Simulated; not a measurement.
Basis sets compared for cis-Fe(SiCl3)2(CO)4 (FeSi2C4Cl6O4). The state is a singlet with charge 0. Geometry PBE-D4/def2-SVP. The program on 2 threads of AMD EPYC 7R13 on a shared host and a share (18 GiB) of an NVIDIA H100 80GB HBM3; times are rough, and most runs start from earlier orbitals.

```xyz
17

C    -0.066   -1.538   -1.711
C     0.881    0.900   -1.930
C     1.687   -0.689    0.088
C    -1.516    0.559   -0.845
Cl   -0.967    3.065    1.064
Cl    1.065    1.072    2.810
Cl    2.231    2.777    0.238
Cl   -2.352   -2.674    0.170
Cl    0.214   -2.509    2.265
Cl   -2.179   -0.181    2.322
Fe    0.141   -0.109   -0.630
O    -0.149   -2.426   -2.442
O     1.324    1.503   -2.807
O     2.696   -1.066    0.501
O    -2.575    0.977   -1.031
Si    0.573    1.679    0.883
Si   -1.007   -1.340    1.055
```

Single mean-field runs in def2-TZVP are fitted with def2-universal-jkfit. Another isomer (singlet) lies 0.05 eV lower at PBE0-D4/def2-TZVP; other spin states weren't run for this one.

Binding counts from free atoms (C triplet, Cl doublet, Fe quintet, O triplet, Si triplet) in the same basis, without a counterpoise term.

```
           level  functions  energy (Eh)  HOMO (eV)  LUMO (eV)  binding per atom (eV)  wall time
 PBE-D4/def2-SVP        287   -5054.0673      -7.40      -3.05                   5.04      2.2 s
PBE0-D4/def2-SVP        287   -5054.2520      -8.57      -2.11                   4.67      3.5 s
```

Problem. Estimate the rows for PBE-D4/def2-TZVP (with forces), PBE0-D4/def2-TZVP.

Solution. 
| level | functions | energy (Eh) | HOMO (eV) | LUMO (eV) | binding per atom (eV) | wall time |
| --- | --- | --- | --- | --- | --- | --- |
| PBE-D4/def2-TZVP (with forces) | 589 | -5055.9369 | -7.58 | -3.23 | 4.96 | 3.5 s |
| PBE0-D4/def2-TZVP | 589 | -5056.1085 | -8.66 | -2.19 | 4.63 | 3.2 s |
